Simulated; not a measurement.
Consider the redistribution: `B[SiH2][CH2][GeH3]` + `NCBCl` → `N[SiH2][CH2][GeH3]` + `BCBCl`.

Program: an electronic-structure code. Geometries: PBE0-D4/def2-TZVP. ΔE: electronic, gas phase. CCSD(T)/CBS adds triple-zeta CCSD(T) − MP2 to the extrapolated MP2 energy (def2 sets, frozen cores). DFT in def2-TZVPP. For Ge outer-core shells are correlated without core-valence functions, which leaves a few kJ/mol of doubt a bond. Scalar relativity is left out up to krypton. Each species was taken in one conformer, which may not be the lowest.

CCSD(T)/CBS gives -177.9 kJ/mol.

Another level gave -182.8 kJ/mol. Which?
A. PBE0-D4/def2-TZVPP
B. SCS-MP2/def2-TZVPP
C. r2SCAN-D4/def2-TZVPP
D. MP2/def2-TZVPP

B. SCS-MP2/def2-TZVPP -182.8, r2SCAN-D4 -178.0, PBE0-D4 -169.0, MP2/def2-TZVPP -188.7 kJ/mol.

Largest T1 diagnostic among the species: 0.012.

From PBE to PBE0 (25 % exact exchange), in def2-TZVPP and without D4, ΔE moves by −5.2 kJ/mol.

CCSD(T)/CBS has its own doubt, a few kJ/mol and more with outer-core shells, so smaller differences from it don't rank the levels.

Wall-clock times of runs on species here (9 to 13 atoms): PBE0-D4/def2-TZVPP single point (4 runs), 2.6 to 6 s each; CCSD(T)/def2-TZVPP single point (4 runs), 63 s to 5 min each. They ran on 2 to 4 threads of Arm Neoverse V1 or Arm Neoverse V2. The hosts were shared with other jobs. The program was a development build.
